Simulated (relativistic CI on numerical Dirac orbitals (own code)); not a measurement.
## Line list: Electric-dipole lines, Pa XXV

Method of calculation: Dirac-Coulomb-Breit CI, separate exchange-only KLI orbitals for each configuration, model QED, unscaled Slater integrals (own radial code, finite nucleus).

CI space (outside the closed core [Kr] 4d10): 4f¹⁴5s²5p⁵, 4f¹⁴5s5p⁶, 4f¹⁴5s²5p⁴5d, 4f¹⁴5s5p⁵5d, 4f¹⁴5s²5p⁴5f, 4f¹³5s²5p⁶, 4f¹⁴5s5p⁵5f, 4f¹⁴5s²5p⁴5g, 4f¹⁴5p⁶5d, 4f¹⁴5s²5p⁴6s, 4f¹⁴5s5p⁴5d², 4f¹⁴5s5p⁵5g, 4f¹⁴5s²5p³5d5f, 4f¹⁴5s²5p⁴6p, 4f¹³5s²5p⁵5d, 4f¹⁴5p⁶5f, 4f¹⁴5p⁶6s, 4f¹⁴5s5p⁵6s, 4f¹⁴5s²5p⁴6d, 4f¹⁴5s5p⁴5d6s, 4f¹⁴5s²5p³5f6s, 4f¹⁴5s5p⁵6p, 4f¹⁴5s²5p³5d², 4f¹⁴5s²5p²5d³, 4f¹⁴5s5p³5d³, 4f¹⁴5s²5p²5d²5f, 4f¹⁴5s5p³5d²5f, 4f¹⁴5p⁵5d², 4f¹⁴5p⁴5d³, 4f¹⁴5p⁴5d²5f, 4f¹³5p⁶5d², 4f¹⁴5s²5p³5d6s, 4f¹⁴5s²5p²5d²6s, 4f¹⁴5s5p³5d²6s, 4f¹⁴5s²5p²5d5f6s, 4f¹⁴5s5p³5d5f6s, 4f¹⁴5s²5p³6s², 4f¹⁴5s²5p²5d6s², 4f¹⁴5s5p³5d6s², 4f¹⁴5s²5p²5f6s², 4f¹⁴5s5p³5f6s². Double excitations out of closed p, d and f shells are left out; levels of such configurations are missing from the list, as are those of other unlisted configurations, and high levels can miss mixing partners. These lack a partner that the ground configuration has and come out too high: 4f¹⁴5s²5p⁴5g, 4f¹⁴5s5p⁵5g, 4f¹⁴5s²5p⁴6p, 4f¹³5s²5p⁵5d, 4f¹⁴5s²5p⁴6d.

```tsv
λ vac (Å)	Lower	Upper	A (s⁻¹)	E lower (cm⁻¹)	E upper (cm⁻¹)
71.700	4f¹⁴5s²5p⁴5d ²D3/2 [7]	4f¹⁴5s²5p³5d² ²D°3/2 [135]	1.81e+12	829038	2223737
72.108	4f¹⁴5s²5p⁴5d ⁴F7/2 [6]	4f¹⁴5s²5p³5d² ⁴D°5/2 [118]	1.70e+12	789240	2176044
72.131	4f¹⁴5s²5p⁴5d ⁴F7/2 [6]	4f¹⁴5s²5p³5d² ⁴F°7/2 [117]	1.55e+12	789240	2175598
72.477	4f¹⁴5s²5p⁴5d ⁴F9/2 [9]	4f¹⁴5s²5p³5d² ⁴D°7/2 [144]	1.06e+12	860491	2240241
72.644	4f¹⁴5s²5p⁴5d ⁴F9/2 [9]	4f¹⁴5s²5p³5d² ⁴G°11/2 [141]	1.28e+12	860491	2237057
72.751	4f¹⁴5s²5p⁴5d ²F7/2 [8]	4f¹⁴5s²5p³5d² ²G°7/2 [137]	1.01e+12	855080	2229623
72.938	4f¹⁴5s²5p⁴5d ²D5/2 [11]	4f¹⁴5s²5p³5d² ²F°5/2 [156]	1.57e+12	923223	2294250
73.155	4f¹⁴5s²5p⁴5d ²F7/2 [8]	4f¹⁴5s²5p³5d² ⁴F°9/2 [132]	7.89e+11	855080	2222041
73.671	4f¹⁴5s²5p⁵ ²P°3/2 [1]	4f¹⁴5s²5p⁴5d ²P3/2 [23]	1.06e+12	0	1357390
73.757	4f¹⁴5s²5p⁵ ²P°3/2 [1]	4f¹⁴5s²5p⁴5d ²D5/2 [21]	1.36e+12	0	1355800
74.341	4f¹⁴5s²5p⁵ ²P°1/2 [2]	4f¹⁴5s²5p⁴5d ²D3/2 [61]	1.13e+12	487653	1832803
76.958	4f¹⁴5s²5p⁴5d ⁴D5/2 [4]	4f¹⁴5s²5p³5d² ⁴G°7/2 [96]	6.36e+11	776196	2075609
86.785	4f¹⁴5s²5p⁴5d ²G7/2 [18]	4f¹⁴5s²5p⁴5f ²H°9/2 [199]	1.18e+12	1277502	2429773
88.415	4f¹⁴5s²5p⁴5d ⁴D5/2 [4]	4f¹⁴5s²5p⁴5f ⁴F°7/2 [74]	5.05e+11	776196	1907230
88.572	4f¹⁴5s²5p⁴5d ⁴F7/2 [6]	4f¹⁴5s²5p⁴5f ²G°9/2 [79]	7.44e+11	789240	1918266
92.606	4f¹⁴5s²5p⁴5d ⁴D7/2 [19]	4f¹⁴5s²5p⁴5f ⁴G°9/2 [191]	8.27e+11	1329532	2409377
95.962	4f¹⁴5s²5p⁴5d ⁴F9/2 [9]	4f¹⁴5s²5p⁴5f ⁴G°11/2 [71]	5.03e+11	860491	1902565
96.968	4f¹⁴5s²5p⁴5d ²D5/2 [13]	4f¹⁴5s²5p⁴5f ²F°7/2 [89]	9.17e+11	963670	1994934
102.25	4f¹⁴5s²5p⁵ ²P°1/2 [2]	4f¹⁴5s²5p⁴5d ²D3/2 [28]	5.71e+11	487653	1465609
103.77	4f¹⁴5s²5p⁵ ²P°3/2 [1]	4f¹⁴5s²5p⁴5d ²D5/2 [13]	4.81e+11	0	963670
```

Terms are leading LS components. Brackets give the number of a level in order of energy, since labels repeat. The list gives strong lines, with weight on those to low levels, without lines whose two gauges differ by over a factor of 2.5, among the lowest 400 of 10861 levels, so that lines to higher ones, which can be the strongest, are missing. Levels whose partners in the same complex of configurations lie outside the list can be far off, and so can their lines. Rates are taken at the computed energies, electric ones in the length gauge.

At this charge energies of transitions that change n are usually good to better than 1 %, and those within a shell (Δn = 0) to a few per cent.

LS names give the leading component of a level, which can be under half, so a name can repeat, a term be missing and a line seem to break the LS rules.

Time and hardware: the calculation behind this took 25 s of wall time on one thread of AMD EPYC 7R43 (Zen 3). The host was shared, so the time is rough.
